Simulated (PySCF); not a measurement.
The aim was a calculation of HBN (SMILES [B]=N), doublet (typed; the unrestricted solution is spin-contaminated), geometry from GFN2-xTB with PySCF with CCSD/6-31G.

Here is a job for PySCF.
```python
from pyscf import gto, scf, cc

mol = gto.M(
    atom='''
B    -0,00000000   -0.00000000   -0.84064362
N     0.00000000    0.00000000    0.40129173
H     0.00000000    0.00000000    1.39417598
''',
    basis='6-31g',
    charge=0,
    spin=1,
    verbose=4,
)

mf = scf.UHF(mol)
mf.kernel()

mycc = cc.CCSD(mf)
mycc.kernel()
print('E(CCSD) = %.10f' % mycc.e_tot)
mf.analyze()
```

Output, abridged:

```
PySCF version 2.14.0

[INPUT] verbose = 4
[INPUT] num. atoms = 3
[INPUT] num. electrons = 13
[INPUT] charge = 0
[INPUT] spin (= nelec alpha-beta = 2S) = 1
[INPUT] symmetry False subgroup None
[INPUT] Mole.unit = angstrom
[INPUT] Symbol           X                Y                Z      unit          X                Y                Z       unit  Magmom
[...]
nuclear repulsion = 51.7825611910221
number of shells = 12
number of NR pGTOs = 48
number of NR cGTOs = 20
basis = 6-31g
ecp = {}

******** <class 'pyscf.scf.uhf.UHF'> ********
method = UHF
initial guess = minao
damping factor = 0
level_shift factor = 0
DIIS = <class 'pyscf.scf.diis.CDIIS'>
diis_start_cycle = 1
diis_space = 8
diis_damp = 0
SCF conv_tol = 1e-09
SCF conv_tol_grad = None
SCF max_cycles = 50
direct_scf = True
direct_scf_tol = 1e-13
number electrons alpha = 7  beta = 6
Set gradient conv threshold to 3.16228e-05
init E= -76.0149633281473

cycle= 1 E= -71.2960219182263  delta_E= 4.72  |g|= 0.334  |ddm|= 2.53
cycle= 2 E= -71.344971120648  delta_E= -0.0489  |g|= 0.0737  |ddm|= 0.764
cycle= 3 E= -71.3486499262021  delta_E= -0.00368  |g|= 0.0209  |ddm|= 0.172
cycle= 4 E= -71.3490721995575  delta_E= -0.000422  |g|= 0.00583  |ddm|= 0.0925
cycle= 5 E= -71.3491222446537  delta_E= -5e-05  |g|= 0.00192  |ddm|= 0.037
cycle= 6 E= -71.3491325391674  delta_E= -1.03e-05  |g|= 0.000711  |ddm|= 0.0201
cycle= 7 E= -71.3491341787491  delta_E= -1.64e-06  |g|= 0.000299  |ddm|= 0.0102
cycle= 8 E= -71.3491344911905  delta_E= -3.12e-07  |g|= 6.67e-05  |ddm|= 0.00708
cycle= 9 E= -71.349134502907  delta_E= -1.17e-08  |g|= 1.69e-05  |ddm|= 0.00163
cycle= 10 E= -71.3491345035363  delta_E= -6.29e-10  |g|= 4.99e-06  |ddm|= 0.00034
Extra cycle  E= -71.3491345035688  delta_E= -3.25e-11  |g|= 2.6e-06  |ddm|= 2.3e-05
converged SCF energy = -71.3491345035688  <S^2> = 0.75827036  2S+1 = 2.0082533

******** <class 'pyscf.cc.uccsd.UCCSD'> ********
CC2 = 0
CCSD nocc = (np.int64(7), np.int64(6)), nmo = (20, 20)
max_cycle = 50
direct = 0
conv_tol = 1e-07
conv_tol_normt = 1e-06
diis_space = 6
diis_start_cycle = 0
diis_start_energy_diff = 1e+09
Init t2, MP2 energy = -0.0910435688972117
Init E_corr(UCCSD) = -0.091043568903642
cycle = 1  E_corr(UCCSD) = -0.100117829557674  dE = -0.00907426065  norm(t1,t2) = 0.0329473
cycle = 2  E_corr(UCCSD) = -0.102268050114926  dE = -0.00215022056  norm(t1,t2) = 0.0127766
cycle = 3  E_corr(UCCSD) = -0.103406825116017  dE = -0.001138775  norm(t1,t2) = 0.00653177
[...]
cycle = 8  E_corr(UCCSD) = -0.103318097463783  dE = -1.16842628e-07  norm(t1,t2) = 1.6784e-05
cycle = 9  E_corr(UCCSD) = -0.10331823938939  dE = -1.41925608e-07  norm(t1,t2) = 6.24724e-06
cycle = 10  E_corr(UCCSD) = -0.103318212173474  dE = 2.7215916e-08  norm(t1,t2) = 1.58803e-06
cycle = 11  E_corr(UCCSD) = -0.103318207955641  dE = 4.21783324e-09  norm(t1,t2) = 6.23783e-07
UCCSD converged
E(UCCSD) = -71.45245271152449  E_corr = -0.1033182079556411
E(CCSD) = -71.4524527115
**** SCF Summaries ****
Total Energy =                         -71.349134503568848
Nuclear Repulsion Energy =              51.782561191022140
One-electron Energy =                 -184.433708872109491
Two-electron Energy =                   61.302013177518504
Two-electron Coulomb Energy =           73.160014082787711
DFT Exchange-Correlation Energy =      -11.858000905269208
**** MO energy ****
                             alpha | beta                alpha | beta
[...]
To work with the spin densities directly, `use mulliken_meta_spin()` only printing them here.

 ** Mulliken spin pop alpha/beta on meta-lowdin orthogonal AOs **
 ** Mulliken Spin Density (per AO)  **
spin_pop of  0 B 1s        0.00003
spin_pop of  0 B 2s        0.06071
spin_pop of  0 B 3s        0.00483
spin_pop of  0 B 2px      -0.00678
spin_pop of  0 B 2py      -0.00678
spin_pop of  0 B 2pz       0.20503
spin_pop of  0 B 3px      -0.00080
spin_pop of  0 B 3py      -0.00080
spin_pop of  0 B 3pz      -0.00123
spin_pop of  1 N 1s        0.00000
spin_pop of  1 N 2s        0.10036
spin_pop of  1 N 3s        0.00460
spin_pop of  1 N 2px       0.00548
spin_pop of  1 N 2py       0.00548
spin_pop of  1 N 2pz      -0.06877
spin_pop of  1 N 3px       0.00210
spin_pop of  1 N 3py       0.00210
spin_pop of  1 N 3pz       0.00051
spin_pop of  2 H 1s        0.63495
spin_pop of  2 H 2s        0.05897
 ** Mulliken Spin Density (per atom)  **
spin density of  0 B =      0.25422
spin density of  1 N =      0.05186
spin density of  2 H =      0.69392
 ** Mulliken pop alpha/beta on meta-lowdin orthogonal AOs **
 ** Mulliken pop       alpha | beta **
[...]
In total             7.00000 | 6.00000
 ** Mulliken atomic charges   ( Nelec_alpha | Nelec_beta ) **
charge of  0B =      0.42312  (     2.41555      2.16133 )
charge of  1N =     -0.29424  (     3.67305      3.62119 )
charge of  2H =     -0.12889  (     0.91140      0.21748 )
Dipole moment(X, Y, Z, Debye):  0.00000,  0.00000,  0.30996
```

Q: What went wrong, and how is it mended?

A: A coordinate of atom 1 has a decimal comma. The run ends without an error, but with the wrong result: -71.45245 Eh against -79.78806 Eh for the correct input (8.34 Eh). Signs: nuclear repulsion 51.78 Eh in place of 19.83 Eh; <S^2> 0.76 in place of 0.88. Mend: use a decimal point.
```diff
     atom='''
-B    -0,00000000   -0.00000000   -0.84064362
-N     0.00000000    0.00000000    0.40129173
-H     0.00000000    0.00000000    1.39417598
+B    -0.000000   -0.000000   -0.840644
+N     0.000000    0.000000    0.401292
+H     0.000000    0.000000    1.394176
 ''',
```
